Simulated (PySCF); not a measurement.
A side-by-side comparison of computed properties.

First species: C₆H₇FO.
Atom-mapped SMILES: `[CH2:1]=[CH:2]/[CH:3]=[C:4](\[CH3:5])[C:6](=[O:7])[F:8]` (hydrogens: H9, H10 on C1; H11 on C2; H12 on C3; H13, H14, H15 on C5)

Second species: C10H9N.
Structure used (GFN2-xTB), in Å, numbered top down from 1:
```
atom  x, y, z in Å
C1    -3.3318   -1.4677   -0.8701
N2    -3.1539   -0.4345   -0.1822
C3    -1.9693    0.2842   -0.1809
C4    -2.0405    1.6781   -0.2203
C5    -0.8831    2.4301   -0.1624
C6     0.3506    1.8167   -0.0355
C7     0.4312    0.4256    0.0300
C8     1.6880   -0.2136    0.1650
C9     2.7519   -0.7645    0.2711
C10    4.0341   -1.4195    0.3940
C11   -0.7306   -0.3376   -0.0508
H12   -2.6085   -1.8759   -1.5832
H13   -4.2726   -1.9908   -0.7718
H14   -3.0068    2.1481   -0.3181
H15   -0.9446    3.5077   -0.2071
H16    1.2551    2.4039    0.0214
H17    3.9105   -2.4100    0.8324
H18    4.6963   -0.8305    1.0288
H19    4.4918   -1.5241   -0.5902
H20   -0.6732   -1.4151    0.0170
```

Levels: PBE0/pcSseg-1 for dipole moment, HOMO energy, LUMO energy and HOMO–LUMO gap; GFN2-xTB for rotational constant A and rotational constant C. Geometries: GFN2-xTB. Each structure is a single optimised conformer of the isolated species, non-relativistic unless stated. Electronic properties by PySCF.

The conformers computed, where there is a choice (atom-mapped SMILES and torsion angles):
- `[CH2:1]=[CH:2]/[CH:3]=[C:4](\[CH3:5])[C:6](=[O:7])[F:8]`: C1–C2–C3–C4 180°, C3–C4–C6–O7 -178°
- `[CH2:1]=[N:2][c:3]1[cH:4][cH:5][cH:6][c:7]([C:8]#[C:9][CH3:10])[cH:11]1`: C1–N2–C3–C4 137°

```tsv
property	column X	column Y
dipole moment	1.91 D	4.37 D
HOMO energy	-6.43 eV	-7.42 eV
LUMO energy	-1.18 eV	-2.40 eV
HOMO–LUMO gap	5.25 eV	5.02 eV
rotational constant A	2.104 GHz	4.018 GHz
rotational constant C	0.480 GHz	0.932 GHz
```

Q: Which column belongs to which species?

A: Column X is the second species and column Y the first. The first has 15 atoms and 60 electrons, the second 20 and 76.

Q: How does each property change from the first species to the second?

A: dipole moment -2.46 D; HOMO energy +0.99 eV; LUMO energy +1.22 eV; HOMO–LUMO gap +0.23 eV; rotational constant A -1.914 GHz; rotational constant C -0.452 GHz.

On the first: The dipole matches unit charges of opposite sign 0.91 Å apart (1 e·Å = 4.8032 D).

On the second: In atomic units the dipole is 0.75 e·bohr (1 au = 2.5417 D). A dipole of 1.91 D is allowed in C1, and pure rotational transitions are dipole-allowed.

Of two timed runs behind this (PBE0/pcSseg-1 NMR shielding; inputs of 15 to 20 atoms), the shorter took 21 s of wall time and the longer 46 s, on one thread (processor not recorded).
